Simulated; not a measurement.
Reaction (ligand exchange at a B–C bond): `BCSBO` + `C[SeH]` → `B[Se]C` + `CSBO`

Program: an electronic-structure code. Geometries: PBE0-D4/def2-TZVP. ΔE: electronic, gas phase. CCSD(T)/CBS adds triple-zeta CCSD(T) − MP2 to the extrapolated MP2 energy (def2 sets, frozen cores). DFT in def2-TZVPP. B3LYP here is the variant with VWN-RPA as its local correlation; programs differ in this. For Se outer-core shells are correlated without core-valence functions, which leaves a few kJ/mol of doubt a bond. Scalar relativity is left out up to krypton. One conformer a species, not always the lowest. Close contacts that the SMILES don't draw, and that count in the energies: S···B 2.14 Å in `BCSBO`.

`BCSBO`:

Cartesian coordinates in Å:
```
B -0.167 -1.216 -0.718
C 1.102 -0.332 -0.650
S 0.600 -0.435 1.126
B -0.579 0.958 1.328
O -1.087 1.689 0.328
H -0.063 -2.404 -0.664
H -1.233 -0.717 -0.945
H 1.127 0.703 -0.984
H 2.082 -0.796 -0.725
H -0.881 1.209 2.455
H -0.900 1.343 -0.552
```

`C[SeH]`:

Cartesian coordinates in Å:
```
C -0.039 -0.416 0.352
Se 0.898 0.813 -0.836
H -0.519 0.127 1.162
H 0.724 -1.076 0.762
H -0.764 -1.006 -0.204
H -0.301 1.558 -1.237
```

`B[Se]C`:

Z-matrix (Å, degrees):
```
C
Se 1 1.951
H 1 1.088 2 108.8
H 1 1.088 2 108.8 3 -119.5
H 1 1.087 2 108.9 3 120.3
B 2 1.884 1 102.6 3 -120.5
H 6 1.192 2 116.3 1 180.0
H 6 1.193 2 120.5 1 0.0
```

`CSBO`:

Cartesian coordinates in Å:
```
C 1.495 -0.672 -0.060
S -0.119 -0.945 0.712
B -1.079 0.431 0.082
O -2.374 0.533 0.473
H 1.469 0.222 -0.680
H 2.250 -0.553 0.717
H 1.750 -1.534 -0.677
H -0.572 1.226 -0.662
H -2.820 1.293 0.095
```

```tsv
level	ΔE (kJ/mol)
PBE-D4	-63.2
B3LYP-D4	-72.5
ωB97M-V	-64.1
B2PLYP	-75.0
r2SCAN	-66.8
HF/def2-TZVPP	-92.2
CCSD(T)/def2-TZVPP	-70.4
HF/CBS(def2)	-91.4
```

(1) What does CCSD(T)/CBS give? (Best estimate.)

Largest T1 diagnostic among the species: 0.014.

## Answers

(1) The calculation gave: -71.1 kJ/mol. The listed levels differ from it by 7.9, -1.4, 7.0, -3.9, 4.3, -21.1, 0.7, -20.3 kJ/mol.

The D4 term adds +5.4 kJ/mol with B3LYP and +2.8 kJ/mol with PBE0; it sums over pairs of atoms, weighted by their polarisabilities, and B3LYP, whose exchange is more repulsive, gets the larger term. In def2-TZVPP, CCSD(T) changes the Hartree–Fock value by +21.8 kJ/mol (the triples alone add +3.5 kJ/mol) and MP2 changes it by +24.6 kJ/mol.

CCSD(T)/CBS has its own doubt, a few kJ/mol and more with outer-core shells, so smaller differences from it don't rank the levels.

Wall-clock times of runs on species here (6 to 11 atoms): PBE-D4/def2-TZVPP single point (4 runs), 1.6 to 3 s each on 2 to 4 threads; PBE0-D4/def2-TZVPP single point (4 runs), 1.5 to 4 s each on 2 to 4 threads; B97M-V/def2-TZVPP single point (3 runs), 6.5 to 9 s each on 2 threads; wB97M-V/def2-TZVPP single point (4 runs), 7 to 13 s each on 2 to 4 threads; PBE0-D4/def2-TZVP relaxation (4 runs), 9.5 to 72 s each on 2 to 4 threads; PBE0-D4/def2-TZVP vibrational analysis (3 runs), 43 s to 3.3 min each on 2 threads. The processor was Arm Neoverse V2 (where recorded). Some hosts were shared, so the times are rough. The program was a development build.
